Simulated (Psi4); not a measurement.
CH$_{4}$AlF$_{2}$N, singlet, geometry from GFN2-xTB (such geometries of metal compounds can be far from the true shape).

Here is a job for Psi4.
```
memory 2 GB

molecule {
0 1
Al    0.21365704    0.38779244    0.31759625
F     1.60612922    0.96547374    0.97191782
F    -1.18379662    1.18332346    0.65944486
N     0.22107563   -1.04534508   -0.72167103
C    -0.92225956   -1.67384830   -1.37086379
H     1.08665733   -1.52633535   -0.92487280
H    -1.04908301   -2.70628264   -1.03382730
H    -0.80876905   -1.67198902   -2.45839076
H    -1.82131223   -1.11536418   -1.11704453
}

set {
  basis def2-svp
  freeze_core true
}

energy('mp4')
print_variables()
```

Task: What is the computed MP2 correlation energy (Psi4 1.11 with MP4/def2-SVP)?

Result: -0.7430 Eh

Task: What is the computed number of basis functions (MP4/def2-SVP)?

Result: 94

Task: What is the computed total energy (MP4/def2-SVP)?

Result: -536.1069 Eh

Task: Predict the nuclear repulsion energy from MP4/def2-SVP.

Result: 223.6671 Eh
